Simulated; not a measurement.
Values are calculated unless marked as measured or tabulated.
Species: Se. Configuration: [Ar] 3d9.75 4s2 4p4 5p0.25 (fractional occupations, a model configuration). Level of theory: scalar-relativistic Kohn-Sham, exchange-only LDA, spin-polarised, spherical densities, point nucleus; open shells are filled with parallel spins first (a radial shooting solver on a logarithmic mesh with Libxc functionals).

Unscreened Slater integrals over Kohn-Sham orbitals (eV). They are taken over the spin-up orbitals.

F0(5p,5p): 1.8226
F2(5p,5p): 0.94921
F0(5p,4p): 2.3966
F2(5p,4p): 0.19810
G0(5p,4p): 0.033802
G2(5p,4p): 0.038792
F0(5p,4s): 2.4076
G1(5p,4s): 0.052067
F0(5p,3d): 2.4344
F2(5p,3d): 0.042157
G1(5p,3d): 0.010640
G3(5p,3d): 0.0098204
F0(4p,4p): 11.153
F2(4p,4p): 5.7229
F0(4p,4s): 12.310
G1(4p,4s): 7.9529
F0(4p,3d): 14.735
F2(4p,3d): 2.8388
G1(4p,3d): 0.96173
G3(4p,3d): 0.86654
F0(4s,4s): 13.934
F0(4s,3d): 17.866
G2(4s,3d): 1.5545
F0(3d,3d): 39.942
F2(3d,3d): 18.950
F4(3d,3d): 11.885

Derived for the open shells (J is the average intra-shell exchange parameter used in DFT+U). 3d: Racah B = F2/49 - 5 F4/441 = 0.2520 eV, C = 35 F4/441 = 0.9432 eV, C/B = 3.74, F4/F2 = 0.627, J = (F2 + F4)/14 = 2.202 eV. 4p: J = F2/5 = 1.145 eV; in LS coupling 1D lies 6 F2/25 = 1.374 eV above 3P. 5p: J = F2/5 = 0.1898 eV.

Run time: the run behind this took 0.26 s (wall time) on one thread (processor not recorded).
